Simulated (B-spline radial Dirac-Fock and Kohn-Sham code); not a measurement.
## What relativity does to the binding energies of Fm⁹⁺

System: fermium as Fm⁹⁺, configuration [Rn] 5f5.

Both columns are ΔSCF binding energies of the configuration average from a radial atomic solver: non-relativistic Hartree-Fock with a point nucleus, and Dirac-Fock with a finite nucleus and the Coulomb interaction alone, averaged over the two j levels with weights 2j+1.

| shell | Hartree-Fock (eV) | Dirac-Fock (eV) | shift (eV) | shift (%) |
| --- | --- | --- | --- | --- |
| 1s | 120279.6 | 143082.3 | +22802.76 | +18.96 |
| 2s | 21508.1 | 27904.0 | +6395.88 | +29.74 |
| 2p | 20845.4 | 23066.6 | +2221.17 | +10.66 |
| 3s | 5758.3 | 7424.3 | +1666.02 | +28.93 |
| 3p | 5429.3 | 6070.5 | +641.20 | +11.81 |
| 3d | 4820.9 | 4785.3 | -35.64 | -0.74 |
| 4s | 1675.4 | 2143.2 | +467.81 | +27.92 |
| 4p | 1517.8 | 1690.1 | +172.31 | +11.35 |
| 4d | 1224.7 | 1208.6 | -16.10 | -1.31 |
| 4f | 814.4 | 756.2 | -58.16 | -7.14 |
| 5s | 508.2 | 630.7 | +122.54 | +24.11 |
| 5p | 440.5 | 479.5 | +39.01 | +8.86 |
| 5d | 317.8 | 308.1 | -9.70 | -3.05 |
| 5f | 174.7 | 159.7 | -14.99 | -8.58 |
| 6s | 179.1 | 209.5 | +30.36 | +16.95 |
| 6p | 152.5 | 160.8 | +8.32 | +5.46 |

Relativity binds 1s, 2s, 2p, 3s, 3p, 4s, 4p, 5s, 5p, 6s, 6p more strongly, among those listed most of all 2s in relative terms, and 3d, 4d, 4f, 5d, 5f more weakly, because the contracted s and p shells screen the nucleus better.

Values without a named source are computed, but for edge energies of neutral atoms, which are taken from tables.
